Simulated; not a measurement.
Values are calculated unless marked as measured or tabulated.
Effect of the nuclear size on neutral roentgenium, [Rn] 5f14 6d10 7s1. Level of theory: Dirac Kohn-Sham, LDA (Slater exchange, Perdew-Wang correlation), spin-unpolarised, spherical densities, finite nucleus; Fermi nuclear charge, rms radius 6.05 fm (a radial shooting solver on a logarithmic mesh with Libxc functionals). The rms radius is varied about that value; shifts are against it.

| rms radius (fm) | total energy shift (eV) | density at nucleus (e/bohr^3) | 1s1/2 shift (meV) | 2s1/2 shift (meV) | 6s1/2 shift (meV) | 6p1/2 shift (meV) | 7s1/2 shift (meV) | 6d5/2 shift (meV) | 7p1/2 (empty) shift (meV) |
|---|---|---|---|---|---|---|---|---|---|
| 4.8478 | -905 | 3.891e+07 | -324000 | -68300 | -339 | -48.1 | -35.5 | 6.38 | -1.36 |
| 5.7859 | -202 | 3.316e+07 | -72300 | -15200 | -75.5 | -10.8 | -7.90 | 1.42 | -0.305 |
| 6.0522 | 0 | 3.183e+07 | 0.000 | 0.000 | 0.000 | 0.000 | 0.000 | 0.000 | 0.000 |
| 6.4577 | 309 | 3.002e+07 | 111000 | 23300 | 115 | 16.6 | 12.1 | -2.18 | 0.469 |
| 6.7119 | 504 | 2.898e+07 | 180000 | 37900 | 188 | 27.0 | 19.7 | -3.56 | 0.767 |

Slopes of the eigenvalues against <r^2> in GHz/fm^2, as finite differences over the two radii next to the reference (eigenvalue slopes, not the field-shift constants of lines): 1s1/2 5380000, 2s1/2 1130000, 6s1/2 5610, 6p1/2 804, 7s1/2 587, 6d5/2 -106, 7p1/2 (empty) 22.8.

Run times: 5 timed runs behind this needed 0.35 to 0.39 s of wall time each (median 0.36 s), on one thread (processor not recorded).
